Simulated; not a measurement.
Correlation energies from several functionals, in hartree. Species: Am2+ [Rn] 5f7; Hg [Hg]; Fm88+ [Ne] 3s2; Al3+ [Ne]; I42+ [Ne] 3s1. All-electron calculation, non-relativistic Kohn-Sham, exchange-only PBE, spin-polarised, spherical densities, point nucleus. Program: a radial shooting solver on a logarithmic mesh with Libxc functionals. Every spin shell is full or empty, so the densities are truly spherical. Functionals are evaluated on that one density, not self-consistently.

functional,Am2+,Hg,Fm88+,Al3+,I42+
PW92,-9.9546,-8.3189,-1.7504,-0.84846,-1.3897
VWN5,-9.9941,-8.3526,-1.7544,-0.85284,-1.3940
PZ,-9.9583,-8.3258,-1.7591,-0.84560,-1.3933
Wigner,-4.9721,-4.3248,-0.67164,-0.53204,-0.57506
Chachiyo,-9.8445,-8.2273,-1.7445,-0.83338,-1.3803
PBEsol,-6.6230,-5.4845,-0.62509,-0.45037,-0.55633
LYP,-5.1156,-4.3425,-0.62325,-0.42120,-0.55586
P86,-6.6534,-5.5071,-1.1861,-0.43090,-0.80161
PW91,-6.3603,-5.2542,-0.67396,-0.42299,-0.57216
OP (B88),-5.0357,-4.2533,-0.61932,-0.42388,-0.53321
revTPSS,-5.9785,-4.9408,-0.52520,-0.39465,-0.46920
SCAN,-5.9915,-4.9418,-0.54110,-0.37203,-0.46906
r2SCAN,-6.0026,-4.9575,-0.54675,-0.37532,-0.47416
B95,-7.4220,-6.0704,-0.96089,-0.45280,-0.74914
Tao-Mo,-5.8232,-4.7897,-0.47757,-0.34591,-0.42552

Time and hardware: 5 timed runs behind this took 0.14 to 0.46 s of wall time each (median 0.15 s), on one thread (processor not recorded).
